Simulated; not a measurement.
Reactions of `C#CCCCC`.

Gas-phase electronic energies from the program, PBE0-D4/def2-TZVP geometries. CCSD(T)/CBS adds triple-zeta CCSD(T) − MP2 to the extrapolated MP2 energy (def2 sets, frozen cores). This one scheme is used for every species. Functionals use def2-TZVPP. Triplets are unrestricted, without spin–orbit coupling. One conformer a species, not always the lowest.

```json
{"reaction": "`C#CCCCC` + H₂ → `CCCC` + `C#C`", "B2PLYP (eV)": "-0.42", "CCSD/CBS(def2) (eV)": "-0.43", "HF/CBS(def2) (eV)": "-0.58", "PBE0-D4 (eV)": "-0.33", "CCSD(T)/CBS(def2) (eV)": "-0.38"}
{"reaction": "`C#CCCCC` + `[SiH3]S` → `C#CS[SiH3]` + `CCCC`", "B2PLYP (eV)": "0.17", "CCSD/CBS(def2) (eV)": "0.25", "HF/CBS(def2) (eV)": "0.30", "PBE0-D4 (eV)": "0.17", "CCSD(T)/CBS(def2) (eV)": "0.22"}
{"reaction": "`C#CCCCC` → `C#CCCC` + `[CH2]` (triplet)", "B2PLYP (eV)": "4.40", "CCSD/CBS(def2) (eV)": "4.41", "HF/CBS(def2) (eV)": "2.97", "PBE0-D4 (eV)": "4.49", "CCSD(T)/CBS(def2) (eV)": "4.52"}
{"reaction": "`C#CCCCC` → `CC1C=CCC1`", "B2PLYP (eV)": "-1.15", "CCSD/CBS(def2) (eV)": "-1.23", "HF/CBS(def2) (eV)": "-1.09", "PBE0-D4 (eV)": "-1.45", "CCSD(T)/CBS(def2) (eV)": "-1.24"}
{"reaction": "`C#CCCCC` → `C1C[C@@H]2C[C@@H]2C1`", "B2PLYP (eV)": "-0.84", "CCSD/CBS(def2) (eV)": "-0.96", "HF/CBS(def2) (eV)": "-0.70", "PBE0-D4 (eV)": "-1.34", "CCSD(T)/CBS(def2) (eV)": "-0.97"}
{"reaction": "`C#CCCCC` → `C1=CCCCC1`", "B2PLYP (eV)": "-1.31", "CCSD/CBS(def2) (eV)": "-1.39", "HF/CBS(def2) (eV)": "-1.27", "PBE0-D4 (eV)": "-1.63", "CCSD(T)/CBS(def2) (eV)": "-1.39"}
{"reaction": "`C#CCCCC` + H₂S → `C#CCS` + `CCC`", "B2PLYP (eV)": "0.22", "CCSD/CBS(def2) (eV)": "0.28", "HF/CBS(def2) (eV)": "0.24", "PBE0-D4 (eV)": "0.24", "CCSD(T)/CBS(def2) (eV)": "0.28"}
{"reaction": "`C#CCCCC` + H₂O → `C#CO` + `CCCC`", "B2PLYP (eV)": "0.75", "CCSD/CBS(def2) (eV)": "0.89", "HF/CBS(def2) (eV)": "0.72", "PBE0-D4 (eV)": "0.73", "CCSD(T)/CBS(def2) (eV)": "0.90"}
{"reaction": "`C#CCCCC` + `C1CCCCC1` → `CCCC1CCCCC1` + `C#CC`", "B2PLYP (eV)": "-0.21", "CCSD/CBS(def2) (eV)": "-0.25", "HF/CBS(def2) (eV)": "-0.15", "PBE0-D4 (eV)": "-0.26", "CCSD(T)/CBS(def2) (eV)": "-0.27"}
{"reaction": "`C#CCCCC` + `O=C1CCCN1` → `CN1CCCC1=O` + `C#CCCC`", "B2PLYP (eV)": "0.09", "CCSD/CBS(def2) (eV)": "0.12", "HF/CBS(def2) (eV)": "0.11", "PBE0-D4 (eV)": "0.09", "CCSD(T)/CBS(def2) (eV)": "0.11"}
```

Largest T1 diagnostic: 0.013, for `O=C1CCCN1`.

Wall times of runs on species here (2 to 27 atoms): PBE0-D4/def2-TZVPP single point (21 runs), 0.05 to 17 s each on 2 to 4 threads, plus one NVIDIA H100 GPU for 7 of the runs; PBE0-D4/def2-TZVP relaxation (21 runs), 0.15 to 65 s each on 2 to 4 threads, plus one NVIDIA H100 GPU for 7 of the runs; CCSD(T)/def2-TZVPP single point (21 runs), 0.1 s to 6.4 min each on 2 to 4 threads, plus one NVIDIA H100 GPU for 9 of the runs; PBE0-D4/def2-TZVP vibrational analysis (19 runs), 0.15 s to 3.6 min each on 2 to 4 threads, plus one NVIDIA H100 GPU for 5 of the runs. They ran on various AMD EPYC and Arm Neoverse processors (where recorded). Some hosts and some GPUs were shared, so the times are rough. The program was a development build.
